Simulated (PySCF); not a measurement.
# Ions at one geometry of [La(NC)2]+

PySCF 2.14.0, RKS PBE0, La def2-SVP with ECP46, N def2-SVP, C def2-SVP; non-relativistic Hamiltonian with scalar-relativistic core potentials where named; density fitting; no spin-orbit coupling; singlets restricted, open shells unrestricted. The geometry is relaxed for charge +1, singlet, vacuum:

```xyz
5

La    0.0000    0.0000   -0.6531
N     1.8375    0.0000    0.6327
C     2.8042    0.0000    1.3372
N    -1.8375    0.0000    0.6327
C    -2.8042    0.0000    1.3372
```

Energies count from the relaxed state; an electron taken off or put on is at rest in vacuum. Charges and spins are Mulliken's.

```tsv
state	energy (eV)	spin squared	charge on La1 (e)	spin on La1 (e)	dipole about the centre of mass (D)
charge +1, singlet, vacuum	0.00	0.00	1.59	0.00	8.45
charge +2, doublet, vacuum	14.40	0.77	1.89	-0.01	2.66
```

Question: What does the state charge 0, doublet, vacuum give?

Answer: energy (eV) -6.34, spin squared 0.75, charge on La1 (e) 0.80, spin on La1 (e) 1.02, dipole about the centre of mass (D) 7.38.

With an electron taken off (doublet) the charges change, summed by element, by La +0.30 e, N +0.11 e, C +0.59 e. The vertical ionisation energy is 14.40 eV, against −ε(HOMO) = 12.49 eV of the relaxed state. The level lies 1.9 eV too high, as is usual for semilocal functionals and global hybrids, which keep a self-interaction error.

With an electron put on (doublet) the charges change, summed by element, by La -0.79 e, N +0.04 e, C -0.25 e. The vertical electron affinity is 6.34 eV, against −ε(LUMO) = 7.91 eV of the relaxed state.

Open shells may have lower solutions than those found.

Cost: 4 timed runs behind this (inputs of 5 atoms) took 2 to 37 s of wall time each, on 2 threads of Arm Neoverse V1. The hosts were shared with other jobs, which can slow a run.
